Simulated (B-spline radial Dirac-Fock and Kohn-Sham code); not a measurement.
**Elastic and transport cross sections of actinium for electrons**

The computed values come from a B-spline atomic structure program: relativistic (Dirac) partial waves in the static field of the Dirac-Fock atom with Furness-McCarthy exchange, without polarisation or absorption potentials. σ_tr1 and σ_tr2 weight the cross section with 1 − P₁ and 1 − P₂ of cos θ; "backward" is the share scattered beyond 90°.

```csv
energy (eV),σ (a₀²),σ_tr1 (a₀²),σ_tr2 (a₀²),σ/σ_tr1,backward (%)
20000,3.07,0.0703,0.122,43.7,0.62
22800,2.83,0.0580,0.103,48.8,0.54
24500,2.71,0.0522,0.0940,51.8,0.50
25300,2.65,0.0498,0.0902,53.2,0.48
25400,2.64,0.0495,0.0897,53.4,0.48
25800,2.62,0.0484,0.0879,54.1,0.47
30000,2.38,0.0387,0.0720,61.5,0.40
37500,2.07,0.0278,0.0533,74.4,0.31
37600,2.06,0.0277,0.0531,74.5,0.31
50000,1.73,0.0181,0.0360,95.3,0.23
66000,1.45,0.0119,0.0245,122,0.17
75400,1.34,0.00977,0.0203,137,0.14
77800,1.31,0.00932,0.0195,141,0.14
86500,1.23,0.00795,0.0168,155,0.12
100000,1.13,0.00639,0.0137,176,0.10
120000,?,?,?,?,?
146000,0.909,0.00362,0.00804,251,0.063
151000,0.893,0.00345,0.00767,259,0.060
200000,0.772,0.00227,0.00516,340,0.042
300000,0.642,0.00124,0.00292,516,0.024
```

Question: Fill in the row for 120 keV.

Answer: σ = 1.01 a₀², σ_tr1 = 0.00486 a₀², σ_tr2 = 0.0106 a₀², σ/σ_tr1 = 209, backward 0.080 %. The ratio σ/σ_tr1 is roughly the number of elastic collisions that randomise the direction.
